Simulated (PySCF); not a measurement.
This PySCF input asks for the NMR shieldings of `[SeH][SiH]1NCCCN1`, C3H10N2SeSi; the geometry comes from GFN2-xTB.

```python
import basis_set_exchange as bse
import numpy as np
from pyscf import gto, dft
from pyscf.prop import nmr

atoms = """
Se    3.112411   -0.901102   -1.151222
Si    1.307416   -0.509530    0.187879
N     0.003011   -1.372097   -0.507702
C    -1.330578   -0.953742   -0.131770
C    -1.487179    0.554409   -0.297742
C    -0.535111    1.334992    0.608207
N     0.855681    1.143477    0.257854
H     4.002641   -0.158297   -0.317375
H     1.673793   -0.873631    1.563783
H     0.073174   -2.361553   -0.686275
H    -1.552873   -1.223863    0.910980
H    -2.055057   -1.463390   -0.774120
H    -1.278011    0.815588   -1.336608
H    -2.517673    0.829371   -0.067954
H    -0.659455    0.988568    1.638021
H    -0.774003    2.400442    0.575040
H     1.154814    1.762386   -0.480908
"""
names = dict.fromkeys(["Se", "Si", "N", "C", "H"], "pcSseg-1")
basis = {el: gto.basis.parse(bse.get_basis(n, elements=[el], fmt="nwchem")) for el, n in names.items()}
mol = gto.M(atom=atoms, basis=basis, charge=0, verbose=0)
mf = dft.RKS(mol, xc="PBE0")
mf.grids.level = 2
mf.grids.alignment = dft.numint.BLKSIZE   # the property module wants whole blocks of grid points
mf.conv_tol = 1e-9
mf.kernel()

calc = nmr.RKS(mf)   # GIAO
C = mf.mo_coeff
Co = C[:, mf.mo_occ > 0]
resp = mf.gen_response(singlet=True, hermi=2)
def vind(x):   # induced exchange potential for any number of trial vectors
    d = np.einsum("pi,xij,qj->xpq", C, 2 * x.reshape(-1, C.shape[1], Co.shape[1]), Co, optimize=True)
    return np.einsum("xpq,pi,qj->xij", resp(d - d.transpose(0, 2, 1)), C, Co, optimize=True).ravel()
mo1, _ = nmr.rhf.solve_mo1(calc, with_cphf=vind)
sigma = calc.kernel(mo1)
for i, s in enumerate(sigma):   # ppm
    w = np.linalg.eigvalsh((s + s.T) / 2)
    print("%2d %-2s iso %8.1f  s11 %8.1f  s22 %8.1f  s33 %8.1f" % (i, mol.atom_pure_symbol(i), w.mean(), *w))
```

Task: What are the results?

Result: 
```
 0 Se iso   2198.6  s11   1991.7  s22   2092.3  s33   2511.7
 1 Si iso    365.2  s11    325.5  s22    374.8  s33    395.3
 2 N  iso    223.3  s11    202.2  s22    216.6  s33    251.0
 3 C  iso    139.2  s11    127.3  s22    136.7  s33    153.6
 4 C  iso    149.8  s11    138.6  s22    149.2  s33    161.6
 5 C  iso    140.7  s11    120.7  s22    146.2  s33    155.2
 6 N  iso    219.8  s11    196.7  s22    227.0  s33    235.8
 7 H  iso     31.8  s11     21.8  s22     26.0  s33     47.7
 8 H  iso     25.7  s11     22.0  s22     23.9  s33     31.3
 9 H  iso     30.9  s11     21.9  s22     29.9  s33     41.0
10 H  iso     28.3  s11     23.6  s22     26.8  s33     34.6
11 H  iso     28.4  s11     23.0  s22     27.1  s33     35.0
12 H  iso     30.0  s11     27.5  s22     27.9  s33     34.6
13 H  iso     30.3  s11     25.8  s22     27.8  s33     37.3
14 H  iso     28.7  s11     24.1  s22     27.8  s33     34.2
15 H  iso     28.4  s11     22.5  s22     27.5  s33     35.2
16 H  iso     30.6  s11     23.0  s22     29.9  s33     39.0
```

These numbers come from an equivalent density-fitted implementation of the same equations, which agrees with the script to about 0.01 ppm for H and up to a few tenths of a ppm for heavy atoms, so last digits may differ.

Relativistic effects, spin–orbit coupling among them, are left out; they matter for Se and for the light atoms bonded to it.

Size and cost of the density-fitted run: 200 basis functions, 79 s wall time on 1 thread of an Arm Neoverse N1, shared host; peak memory 0.87 GiB.
